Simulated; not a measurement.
Reactions of C2H5BClF, SMILES `BC(C)(F)Cl`.

Computed with an electronic-structure code on PBE0-D4/def2-TZVP structures; ΔE is electronic, products minus reactants. CBS: MP2 limit from def2 TZ/QZ plus the TZ coupled-cluster correction, frozen cores. This one scheme is used for every species. Elements past krypton have def2 core potentials. For I outer-core shells are correlated without core-valence functions, which leaves a few kJ/mol of doubt a bond. Each species was taken in one conformer, which may not be the lowest. Close contacts that the SMILES don't draw, and that count in the energies: Cl···B 2.08 Å in `BC(C)(F)Cl`; Cl···B 2.15 Å in `BC(F)Cl`.

(1) Order these by ΔE at CCSD(T)/CBS, lowest first. (Best estimate.)
A. `BC(C)(F)Cl` + `CBCO` → `CBCOC` + `BC(F)Cl`
B. `BC(C)(F)Cl` + `C=C=N` → `BN=C=C` + `CC(F)Cl`
C. `BC(C)(F)Cl` + `CC[SiH2]F` → `B[SiH](F)CC` + `CC(F)Cl`
D. `BC(C)(F)Cl` + `CCI` → `BCCI` + `CC(F)Cl`
E. `BC(C)(F)Cl` + `OB[SiH3]` → `BOB[SiH3]` + `CC(F)Cl`
F. `BC(C)(F)Cl` + H₂ → `CC(F)Cl` + BH₃
G. `BC(C)(F)Cl` + `O[SiH]` → `CO[SiH]` + `BC(F)Cl`
H. `BC(C)(F)Cl` + `[CH2]1[NH][AlH]1` → `B[N]1[CH2][AlH]1` + `CC(F)Cl`

Largest T1 diagnostic: 0.017, for `BN=C=C`.

## Answers

(1) H (-127.4 kJ/mol), B (-111.7 kJ/mol), E (-96.1 kJ/mol), F (-1.7 kJ/mol), D (+11.9 kJ/mol), C (+39.4 kJ/mol), A (+62.0 kJ/mol), G (+77.4 kJ/mol).

Wall times of runs on species here: PBE0-D4/def2-TZVP vibrational analysis (16 runs), 0.15 s to 2.3 min each. They ran on 2 to 4 threads of various AMD EPYC and Arm Neoverse processors (where recorded), plus one NVIDIA H100 GPU for one of the runs. Some shared hosts and GPUs; development build.
